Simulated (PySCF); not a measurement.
These are B3LYP-D3(BJ)/def2-TZVP // B3LYP-D3(BJ)/def2-SVP in PySCF values and carry that method's errors. Gas-phase values, no solvent. One relaxed conformer stands for a flexible species; it need not be the lowest. B3LYP has the VWN-RPA correlation part, as in Gaussian. Excitations are Tamm–Dancoff values on a coarser integration grid. The basis has no diffuse functions, so Rydberg states are missing or too high.

Reference species (SMILES): `C[N]([Al]([N](C)C)[I])C` (C–N–Al–I torsion -20°, I–Al–N–C torsion -20°) (neutral, multiplicity 1).

| Quantity | Result |
|---|---|
| HOMO–LUMO gap | 5.50 eV |
| brightest of the four lowest singlets (TDA) | 5.19 eV |
| S1 oscillator strength | 0.004 |

Changed species: `C[N](C)[Al]([N](C)C)[N](C)C` (0 of 3 N(CH3)2 replaced by I; the reference has 1 of 3 N(CH3)2 replaced by I).

Question: Give the shifts of the HOMO–LUMO gap, brightest of the four lowest singlets (TDA) and S1 oscillator strength.

Answer: the HOMO–LUMO gap increases by 0.25 eV, to 5.75 eV; the brightest of the four lowest singlets (TDA) rises by 0.34 eV, to 5.53 eV; the S1 oscillator strength is nearly the same.
